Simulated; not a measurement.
C₄H₈Cu⁺, that is Cu(C2H4)2 with one electron fewer. The state is a triplet with charge 1. Geometry B3LYP-D4/def2-SVP, that of the neutral doublet; atoms count from 1.

```xyz
13

Cu    0.0006    0.0004   -0.0002
C     0.4447   -0.9952    1.7305
C     1.5040   -0.1295    1.3805
H    -0.2784   -0.7087    2.5015
H     0.5073   -2.0678    1.5181
H     2.4037   -0.5181    0.8917
H     1.6180    0.8410    1.8751
C    -0.4450    0.9955   -1.7308
C    -1.5037    0.1292   -1.3802
H    -0.5082    2.0680   -1.5186
H     0.2778    0.7093   -2.5023
H    -1.6174   -0.8414   -1.8745
H    -2.4034    0.5173   -0.8908
```

At PBE0-D4/def2-TZVP a singlet of charge 1 lies 3.41 eV below the triplet at the same geometry.

Q: Estimate the Mulliken populations from the PBE0/def2-TZVP orbitals of the program.

A: 
| atom | charge (e) | spin (α − β) | d electrons |
| --- | --- | --- | --- |
| Cu1 | 0.13 | 1.10 | 9.38 |
| C2 | -0.19 | 0.23 | – |
| C3 | -0.19 | 0.23 | – |
| H4 | 0.21 | 0.00 | – |
| H5 | 0.21 | 0.00 | – |
| H6 | 0.21 | 0.00 | – |
| H7 | 0.21 | 0.00 | – |
| C8 | -0.19 | 0.23 | – |
| C9 | -0.19 | 0.23 | – |
| H10 | 0.21 | 0.00 | – |
| H11 | 0.21 | 0.00 | – |
| H12 | 0.21 | 0.00 | – |
| H13 | 0.21 | 0.00 | – |
Mulliken values depend strongly on the basis.

Q: Where does the spin sit?

A: Summed by element: Cu 1.10, C 0.94, H -0.04, of 2 unpaired in all. Largest on single atoms: Cu1 1.10, C9 0.23, C2 0.23.

Q: And the Mayer bond orders between heavy atoms (over 0.3)?

A: Cu1–C2 0.56 (2.05 Å); Cu1–C3 0.56 (2.05 Å); Cu1–C8 0.56 (2.05 Å); Cu1–C9 0.56 (2.05 Å); C2–C3 1.23 (1.41 Å); C8–C9 1.23 (1.41 Å).
